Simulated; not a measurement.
`BCBC` + `C[SiH2]N` → `BCN[SiH2]C` + `BC`  (substitution at a C–B bond)

Isolated molecules relaxed with PBE0-D4/def2-TZVP; ΔE leaves out vibrations. CBS: MP2 limit from def2 TZ/QZ plus the TZ coupled-cluster correction, frozen cores. This one scheme is used for every species. Functionals use def2-TZVPP. B3LYP here is the variant with VWN-RPA as its local correlation; programs differ in this. One conformer a species, not always the lowest.

`BCBC`:

Z-matrix (Å, degrees):
```
C
B 1 1.568
B 1 1.548 2 107.0
H 1 1.100 2 104.6 3 112.6
H 1 1.090 2 112.7 3 -125.4
C 2 1.557 1 123.0 3 -73.4
H 2 1.202 1 118.7 3 105.6
H 3 1.198 1 120.1 2 70.4
H 3 1.197 1 121.4 2 -107.5
H 6 1.092 2 115.5 1 -0.0
H 6 1.097 2 109.7 1 123.1
H 6 1.097 2 109.3 1 -123.0
```

`C[SiH2]N`:

Z-matrix (Å, degrees):
```
C
Si 1 1.871
H 1 1.093 2 111.2
H 1 1.094 2 110.5 3 119.8
H 1 1.093 2 111.2 3 -120.4
N 2 1.720 1 116.4 3 60.2
H 2 1.489 1 108.4 3 -179.4
H 2 1.489 1 108.4 3 -60.3
H 6 1.007 2 120.7 1 73.7
H 6 1.007 2 120.7 1 -73.5
```

`BCN[SiH2]C`:

```xyz
15

B     2.370    1.433   -0.240
C     1.174    0.582    0.240
N     0.345   -0.056   -0.754
Si   -0.895   -1.192   -0.400
C    -2.257   -0.432    0.626
H     2.685    1.486   -1.396
H     3.019    2.025    0.573
H     1.657   -0.146    0.930
H     0.576    1.202    0.929
H     0.732   -0.034   -1.682
H    -1.408   -1.661   -1.716
H    -0.376   -2.375    0.357
H    -2.723    0.406    0.103
H    -3.028   -1.175    0.847
H    -1.871   -0.066    1.582
```

`BC`:

Cartesian coordinates in Å:
```
B -0.453 -0.602 -0.453
C 0.408 0.410 0.342
H -0.520 -0.547 -1.649
H -1.124 -1.418 0.112
H 1.251 0.834 -0.205
H -0.287 1.250 0.522
H 0.726 0.073 1.331
```

Is it downhill or uphill in electronic energy at CCSD(T)/CBS, and by how much? (An estimate is asked.)

Computed: Uphill: ΔE = +108.1 kJ/mol.

What do these levels give: B2PLYP, PBE0, B3LYP, CCSD/def2-TZVPP, HF/def2-QZVPP, MP2/CBS(def2)? (An estimate is asked.)

The calculation gave: B2PLYP 105.6, PBE0 108.1, B3LYP 103.4, CCSD/def2-TZVPP 105.1, HF/def2-QZVPP 95.4, MP2/CBS(def2) 112.1 kJ/mol.

Largest T1 diagnostic among the species: 0.011.

In def2-TZVPP, CCSD(T) changes the Hartree–Fock value by +11.1 kJ/mol (the triples alone add +1.4 kJ/mol) and MP2 changes it by +15.0 kJ/mol.

Wall-clock times of runs on species here (7 to 15 atoms): PBE0-D4/def2-TZVPP single point (4 runs), 1.3 to 4 s each on 2 to 4 threads; CCSD(T)/def2-QZVPP single point, 6.5 s on one NVIDIA H100 GPU, with 2 threads; MP2/def2-QZVPP single point (3 runs), 18 to 36 s each on 2 to 4 threads; PBE0-D4/def2-TZVP relaxation (4 runs), 12 s to 2.6 min each on 2 to 4 threads; PBE0-D4/def2-TZVP vibrational analysis (3 runs), 38 s to 3.3 min each on 2 threads; CCSD(T)/def2-TZVPP single point (4 runs), 7 s to 18 min each on 2 to 4 threads. The processor was Arm Neoverse V1 (where recorded). Some hosts and some GPUs were shared, and the program was a development build.
